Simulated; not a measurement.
`C=[CH][Al]([Cl])[Cl]` + H₂ → `C=[CH][AlH][Cl]` + HCl  (hydrogenolysis of the Al–Cl bond)

Isolated molecules relaxed with PBE0-D4/def2-TZVP; ΔE leaves out vibrations. CCSD(T)/CBS adds triple-zeta CCSD(T) − MP2 to the extrapolated MP2 energy (def2 sets, frozen cores). This one scheme is used for every species. DFT in def2-TZVPP. B3LYP here is the variant with VWN-RPA as its local correlation; programs differ in this. Each species was taken in one conformer, which may not be the lowest.

Task: Is it downhill or uphill in electronic energy at CCSD(T)/CBS, and by how much? (An estimate is asked.)

Result: the program gave: Uphill: ΔE = +1.53 eV.

Task: What do these levels give: PBE-D4, r2SCAN-D4, B97M-V, PBE0-D4, B3LYP-D4, B2PLYP, PBE-QIDH, RPA@PBE/def2-TZVPP, HF/def2-SVP, MP2/def2-SVP, CCSD(T)/def2-SVP, MP2/def2-QZVPP? (Best estimate.)

Result: Computed: PBE-D4 1.49, r2SCAN-D4 1.59, B97M-V 1.44, PBE0-D4 1.50, B3LYP-D4 1.51, B2PLYP 1.50, PBE-QIDH 1.52, RPA@PBE/def2-TZVPP 1.41, HF/def2-SVP 1.40, MP2/def2-SVP 1.54, CCSD(T)/def2-SVP 1.44, MP2/def2-QZVPP 1.61 eV.

Task: What do rigid-rotor, harmonic-oscillator terms from PBE0-D4/def2-TZVP frequencies (298.15 K, 1 bar) make of the CCSD(T)/CBS value? (An estimate is asked.)

Result: Computed: ΔZPE = +0.05 eV, ΔH = +1.55 eV, ΔS = 21 J/(mol·K), ΔG = +1.48 eV.

Largest T1 diagnostic among the species: 0.010.

The D4 term adds +0.07 eV with B3LYP and +0.04 eV with PBE0; it sums over pairs of atoms, weighted by their polarisabilities, and B3LYP, whose exchange is more repulsive, gets the larger term. In def2-TZVPP, CCSD(T) changes the Hartree–Fock value by +0.07 eV (the triples alone add +0.03 eV) and MP2 changes it by +0.17 eV. At CCSD(T), def2-SVP lies −0.09 eV from the extrapolated value and def2-TZVPP −0.05 eV.

Wall-clock times of runs on species here (2 to 8 atoms): CCSD(T)/def2-QZVPP single point (2 runs), 0.15 to 0.95 s each; PBE0-D4/def2-TZVPP single point (4 runs), 0.05 to 6.5 s each; B3LYP-D4/def2-TZVPP single point (4 runs), 0.1 to 10 s each; B97M-V/def2-TZVPP single point (4 runs), 0.15 to 19 s each; CCSD(T)/def2-TZVPP single point (4 runs), 0.1 s to 3.2 min each; PBE0-D4/def2-TZVP vibrational analysis (4 runs), 0.15 s to 4.3 min each. They ran on 2 threads (processor not recorded). The program was a development build.
